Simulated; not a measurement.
The cluster FeC4⁺. The state is a doublet with charge 1. Geometry PBE-D4/def2-SVP.

```xyz
5

Fe   -0.1780   -1.1338   -0.0662
C    -0.6475    0.5849    2.3786
C     0.3988    0.0564   -1.2330
C    -0.4108   -0.0823    1.2569
C     0.8375    0.5749   -2.3363
```

At PBE-D4/def2-TZVP, revPBE-D4/def2-TZVP, r2SCAN-D4/def2-TZVP, PBE0-D4/def2-TZVP and others the charge 1 doublet is spin-contaminated (final ⟨S²⟩ up to 3.05, 0.75 for a pure state). No other spin state of charge 1 was run. The geometry of the doublet was relaxed on an unsound state (⟨S²⟩ 2.60, where a pure state has 0.75). Another isomer (doublet) lies 5.14 eV lower at PBE0-D4/def2-TZVP; other spin states weren't run for this one.

**Question.** Estimate the α-spin orbital energies around the gap (eV) with PBE-D4/def2-TZVP, revPBE-D4/def2-TZVP, r2SCAN-D4/def2-TZVP, PBE0-D4/def2-TZVP, ωB97X-V/def2-TZVP.

**Answer.** 
| orbital | PBE-D4/def2-TZVP | revPBE-D4/def2-TZVP | r2SCAN-D4/def2-TZVP | PBE0-D4/def2-TZVP | ωB97X-V/def2-TZVP |
| --- | --- | --- | --- | --- | --- |
| HOMO−5 | -14.28 | -14.19 | -14.68 | -16.88 | -19.85 |
| HOMO−4 | -14.20 | -14.13 | -14.32 | -16.58 | -19.70 |
| HOMO−3 | -13.27 | -13.19 | -13.40 | -14.45 | -16.91 |
| HOMO−2 | -13.19 | -13.13 | -13.14 | -14.36 | -16.80 |
| HOMO−1 | -12.97 | -12.89 | -13.08 | -13.97 | -16.50 |
| HOMO | -12.79 | -12.73 | -12.98 | -13.70 | -16.25 |
| LUMO | -12.27 | -12.15 | -11.89 | -11.34 | -9.34 |
| LUMO+1 | -12.12 | -12.02 | -11.69 | -11.18 | -8.87 |
| LUMO+2 | -10.51 | -10.39 | -10.17 | -9.62 | -7.60 |
| LUMO+3 | -8.70 | -8.58 | -8.34 | -7.89 | -5.85 |
| LUMO+4 | -7.71 | -7.60 | -7.25 | -6.47 | -4.37 |
| LUMO+5 | -6.23 | -6.14 | -5.74 | -4.77 | -2.54 |
| β HOMO | -12.74 | -12.68 | -13.00 | -14.10 | -16.52 |
| β LUMO | -11.65 | -11.53 | -11.06 | -9.91 | -8.31 |

Wall time of the runs with 5 atoms in the input: revPBE-D4/def2-TZVP single point, 6 s; PBE-D4/def2-TZVP single point, 6.5 s; r2SCAN-D4/def2-TZVP single point, 26 s; PBE0-D4/def2-TZVP single point, 28 s; wB97X-V/def2-TZVP single point, 2.1 min. They ran on 4 threads of Intel Xeon at 2.5 GHz. Launch command: `dft run in.yaml --threads 4 --pin off --events-out ev --progress --plain --max-ram 4787MiB`. The times give a sense of scale, and aren't a controlled comparison. The hosts were shared with other jobs. The program was a development build.
